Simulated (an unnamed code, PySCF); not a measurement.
Al(H)2(Cl)(HOMe) (CH6AlClO), SMILES CO.[AlH2][Cl] (of its parts, which are bonded in the computed structure), neutral, multiplicity 1. Atoms are numbered in the order given.

```xyz
10

Al     1.0482     0.1885     0.2067
H      1.0449     0.5998     1.7456
H      2.2558     0.5834    -0.7533
Cl     0.0095    -1.6492    -0.2004
C     -1.6780     1.4351    -0.2386
O     -0.2896     1.4196    -0.5716
H     -1.8593     2.0499     0.6554
H     -1.9521     0.3921    -0.0386
H     -2.2612     1.8078    -1.0915
H      0.0250     2.2688    -0.9049
```

Geometry: PBE0-D3(BJ)/def2-SVP.

Two levels are set side by side: PBE-D3(BJ)/def2-SVP (unnamed code) and PBE0-D3(BJ)/def2-SVP (unnamed code). Each level has its own optimised geometry; the coordinates shown are those of the second. Frequencies come from the Hessian of PySCF at each geometry. Differences are taken from unrounded values.

```
quantity                            PBE0-D3(BJ)  PBE-D3(BJ)  PBE-D3(BJ) minus PBE0-D3(BJ)
----------------------------------  -----------  ----------  ----------------------------
mean bond length (Å)                      1.445       1.457                         0.012
bond Al1–Cl4 (Å)                          2.150       2.161                         0.011
bond Al1–O6 (Å)                           1.978       2.002                         0.024
bond C5–O6 (Å)                            1.428       1.444                         0.016
bond Al1–H2 (Å)                           1.593       1.604                         0.011
bond Al1–H3 (Å)                           1.592       1.602                         0.010
bond C5–H7 (Å)                            1.100       1.109                         0.009
bond C5–H8 (Å)                            1.097       1.105                         0.009
bond C5–H9 (Å)                            1.098       1.107                         0.009
bond O6–H10 (Å)                           0.965       0.976                         0.011
highest harmonic wavenumber (cm⁻¹)         3874        3703                          -172
mean harmonic wavenumber (cm⁻¹)            1275        1234                           -41
zero-point energy (kcal/mol)              43.75       42.34                         -1.42
```

GGA bonds tend to be longer and softer than those of functionals with exact exchange. Differences between two approximate levels are no errors against the true value.
